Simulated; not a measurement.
Results of a calculation; reference values are marked as such.
All-electron atom: At9+ in [Kr] 4d10 4f14 5s2 5p(1/2: 1, 3/2: 4) 5d(3/2: 4, 5/2: 5) (not the ground configuration).

Level of theory: Dirac Kohn-Sham, relativistic LDA (MacDonald-Vosko exchange, VWN5 correlation), spin-unpolarised, spherical densities, finite nucleus; Fermi nuclear charge, rms radius 5.5391 fm (a radial shooting solver on a logarithmic mesh with Libxc functionals).

Energy parts (hartree):
part                       energy
total                 -22831.5323
kinetic                26799.0873
electron-nucleus      -57631.7624
Hartree                 8348.6213
exchange-correlation    -347.4786

Orbitals (lengths in bohr, moments of r in powers of bohr; r(max) is where P^2 peaks):
orbital,occ.,eigenvalue (hartree),<r>,r(max)
1s1/2,2,-3494.807,0.01537,0.009354
2s1/2,2,-637.9074,0.06387,0.05482
2p1/2,2,-614.3780,0.05219,0.03982
2p3/2,4,-520.2144,0.06143,0.04785
3s1/2,2,-159.5394,0.1659,0.1542
3p1/2,2,-148.7419,0.1564,0.1433
3p3/2,4,-127.4870,0.1732,0.1594
3d3/2,4,-109.7083,0.1500,0.1232
3d5/2,6,-105.2092,0.1551,0.1276
4s1/2,2,-41.37233,0.3642,0.3450
4p1/2,2,-36.60715,0.3640,0.3417
4p3/2,4,-31.27956,0.3990,0.3741
4d3/2,4,-23.49228,0.4000,0.3634
4d5/2,6,-22.49150,0.4110,0.3731
4f5/2,6,-12.29090,0.4130,0.3245
4f7/2,8,-12.05065,0.4188,0.3289
5s1/2,2,-11.63505,0.7807,0.7344
5p1/2,1,-9.89126,0.8200,0.7623
5p3/2,4,-8.73789,0.8967,0.8334
5d3/2,4,-6.16181,1.023,0.9233
5d5/2,5,-5.99037,1.049,0.9474

The highest occupied level is 5d5/2 at -163.01 eV. The density falls to 0.001 e/bohr^3 at r = 2.42 bohr. The electron density at the nucleus is 3.445e+06 e/bohr^3.

Cost: the calculation behind this took 0.11 s (wall time) on one thread (processor not recorded).
